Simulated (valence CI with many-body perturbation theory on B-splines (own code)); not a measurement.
Values are calculated unless marked as measured or tabulated.
# From CI to CI+MBPT in Fr LXXXII

Level of theory: valence CI with perturbative core correlation (CI+MBPT): four valence electrons over a frozen Dirac-Fock core [He], radial functions for each j: 11 s, 11 p, 9 d, 7 f, 5 g, 2 h, 1 i, with the one-electron correlation potential Σ1 (screened to all orders), the two-electron term Σ2, the three-electron term Σ3, Breit, model QED; selected single and double excitations, second order for the rest (own B-spline code, finite nucleus).

No measured spectrum was set against this ion. As an estimate, large intervals hold to a few tenths of a per cent, small ones and those within an open d or f shell to about a per cent. Among the levels kept, up to 280 cm⁻¹ of a level comes from second order outside the variational space, and about a tenth of that is noise between levels of different J, which matters for small intervals.

Each rung adds one term. CI alone is the Dirac-Coulomb CI over the frozen core; QED comes last and gives the full result, which names the levels. Energies are above (2s^2 2p1/2^2) J=0 on the same rung, in eV.

Levels are named by their leading jj configuration (3d3/2^4 stands for four electrons in 3d with j = 3/2), which in mixed levels can hold well under half, so a name can repeat and another be missing. Letters in brackets count levels of one name in rising energy.

```csv
Level,CI alone,Σ1,Σ2,Σ3,Breit,QED,Full
(2s^2 2p1/2 2p3/2) J=1,3074,+0.4,0.0,0.0,-42.3,+2.5,3035
(2s^2 2p1/2 2p3/2) J=2,3106,+0.4,0.0,-0.1,-56.0,+2.5,3052
(2s 2p1/2^2 2p3/2) J=2,3483,-0.1,-0.3,-0.1,-18.1,-30.1,3434
(2s 2p1/2^2 2p3/2) J=1,3587,-0.1,-0.5,-0.2,-12.2,-30.2,3544
(2s^2 2p3/2^2) J=2,6209,+0.7,0.0,-0.1,-87.6,+4.6,6127
(2s^2 2p3/2^2) J=0,6274,+0.7,+0.1,-0.2,-72.4,+4.5,6207
(2s 2p1/2 2p3/2^2) J=2 [a],6519,+0.3,-0.2,-0.1,-55.4,-27.7,6436
(2s 2p1/2 2p3/2^2) J=3,6588,+0.3,-0.3,-0.2,-77.3,-27.7,6482
(2s 2p1/2 2p3/2^2) J=0,6641,+0.3,-0.2,-0.2,-43.4,-27.8,6569
(2s 2p1/2 2p3/2^2) J=1 [a],6679,+0.3,-0.5,-0.3,-53.1,-27.8,6597
(2s 2p1/2 2p3/2^2) J=2 [b],6698,+0.3,-0.5,-0.3,-65.9,-27.8,6604
(2s 2p1/2 2p3/2^2) J=1 [b],6690,+0.3,-0.3,-0.2,-52.3,-27.8,6610
(2p1/2^2 2p3/2^2) J=2,7114,-0.2,-0.9,-0.3,-26.9,-60.0,7026
(2p1/2^2 2p3/2^2) J=0,7181,-0.2,-0.8,-0.3,-11.5,-60.0,7108
(2s 2p3/2^3) J=2,9723,+0.6,-0.2,-0.2,-94.9,-25.3,9603
(2s 2p3/2^3) J=1,9827,+0.6,-0.4,-0.3,-89.4,-25.4,9712
(2p1/2 2p3/2^3) J=1,10204,+0.2,-0.7,-0.3,-59.1,-58.1,10086
(2p1/2 2p3/2^3) J=2,10235,+0.2,-0.6,-0.3,-72.6,-58.1,10104
(2p3/2^4) J=0,13368,+0.5,-0.5,-0.3,-93.6,-55.8,13218
```

The middle columns are the shifts that each term adds.

Problem. How does the ionisation energy move along the ladder, and which term matters most?

Solution. CI alone 27140, + Σ1 27141, + Σ2 27141, + Σ3 27141, + Breit 27069, + QED 27066 eV. The largest step is Breit, -72 eV. NIST lists 27060 ± 160 eV (theoretical).

Timing: the run behind this took 3.3 min on one thread of Arm Neoverse V2. The host was shared, so the time is rough.
